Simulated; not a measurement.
Gas-phase electronic energies from the program, PBE0-D4/def2-TZVP geometries. CCSD(T)/CBS adds triple-zeta CCSD(T) − MP2 to the extrapolated MP2 energy (def2 sets, frozen cores). This one scheme is used for every species. Functionals use def2-TZVPP. Each species was taken in one conformer, which may not be the lowest.

Consider the silylene formation by 1,1-elimination: `C[SiH](C)CO` → `CCO` + `C[SiH]`.

```csv
level,ΔE (kcal/mol)
PBE-D4,59.5
PBE,56.8
CCSD(T)/def2-TZVPP,57.3
MP2/CBS(def2),63.6
```

Task: What does CCSD(T)/CBS give? (An estimate is asked.)

Result: The calculation gave: +58.9 kcal/mol. The listed levels differ from it by 0.6, -2.1, -1.6, 4.7 kcal/mol.

Largest T1 diagnostic among the species: 0.012.

From PBE to PBE0 (25 % exact exchange), in def2-TZVPP and without D4, ΔE moves by +2.2 kcal/mol. In def2-TZVPP, CCSD(T) changes the Hartree–Fock value by +5.4 kcal/mol (the triples alone add +1.2 kcal/mol) and MP2 changes it by +10.1 kcal/mol.

CCSD(T)/CBS has its own doubt, a few kJ/mol and more with outer-core shells, so smaller differences from it don't rank the levels.

Wall-clock times of runs on species here (6 to 15 atoms): PBE-D4/def2-TZVPP single point (3 runs), 1.1 to 3.5 s each on 2 to 4 threads; PBE0-D4/def2-TZVP vibrational analysis (2 runs), 24 to 63 s each on 2 threads. The processor was Arm Neoverse V1 (where recorded). Some hosts were shared, and the program was a development build.
